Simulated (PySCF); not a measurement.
Excitations are Tamm–Dancoff values on a coarser integration grid. The basis has no diffuse functions, so Rydberg states are missing or too high.

Z-matrix (Å, degrees):
```
N
Si 1 1.5945
Si 1 1.7222 2 142.88
N 3 1.7320 1 115.07 2 135.74
H 4 1.0168 3 118.05 1 -79.62
H 4 1.0175 5 109.99 3 -140.72
H 2 1.4912 1 120.90 3 -179.55
H 3 1.4956 1 106.24 2 -105.20
H 2 1.5000 7 112.03 1 -179.95
H 3 1.5003 8 110.57 1 -122.73
```
Charge 0, multiplicity 1.

Problem. What is the computed HOMO–LUMO gap, S1 excitation (TDA), brightest of the four lowest singlets (TDA), S1–T1 gap (TDA), dipole moment, total energy, T1 excitation (TDA) and S1 oscillator strength (PBE-D3(BJ)/def2-TZVP run with PySCF)?

Solution. 
| Quantity | Result |
|---|---|
| HOMO–LUMO gap | 2.99 eV |
| S1 excitation (TDA) | 3.10 eV |
| brightest of the four lowest singlets (TDA) | 4.72 eV |
| S1–T1 gap (TDA) | 0.25 eV |
| dipole moment | 2.62 D |
| total energy | -691.7544 Ha |
| T1 excitation (TDA) | 2.85 eV |
| S1 oscillator strength | 0.015 |
